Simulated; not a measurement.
Reactions of C₃H₈BNO (`BN=COCC`).

Calculated with an electronic-structure code (gas phase, PBE0-D4/def2-TZVP geometries, no zero-point term in ΔE). CBS: MP2 limit from def2 TZ/QZ plus the TZ coupled-cluster correction, frozen cores. This one scheme is used for every species. Double bonds are as drawn, so ΔE can hold a change between cis and trans. Functionals use def2-TZVPP. Each species was taken in one conformer, which may not be the lowest.

```json
{"reaction": "`B/N=C\\OCC` + CH₃SH → `BN=CSC` + `CCO`", "CCSD(T)/CBS(def2) (kcal/mol)": "?"}
{"reaction": "`B/N=C\\OCC` + `OB(F)F` → `CCOB(F)F` + `BN=CO`", "CCSD(T)/CBS(def2) (kcal/mol)": "-1.0"}
{"reaction": "`B/N=C\\OCC` + `C[SiH](O)F` → `CCO[SiH](C)F` + `BN=CO`", "CCSD(T)/CBS(def2) (kcal/mol)": "-0.4"}
{"reaction": "`B/N=C\\OCC` + H₂O → `BN=CO` + `CCO`", "CCSD(T)/CBS(def2) (kcal/mol)": "0.9"}
```

Fill in the missing values. (Best estimate.)

Computed: `B/N=C\OCC` + CH₃SH → `BN=CSC` + `CCO`: -3.9 kcal/mol.

Largest T1 diagnostic: 0.015, for `BN=CO`.

Wall-clock times of runs on species here: PBE0-D4/def2-TZVP vibrational analysis (7 runs), 0.8 s to 4.2 min each. They ran on 2 to 4 threads of various Arm Neoverse and Intel Xeon processors (where recorded). Some shared hosts; development build.
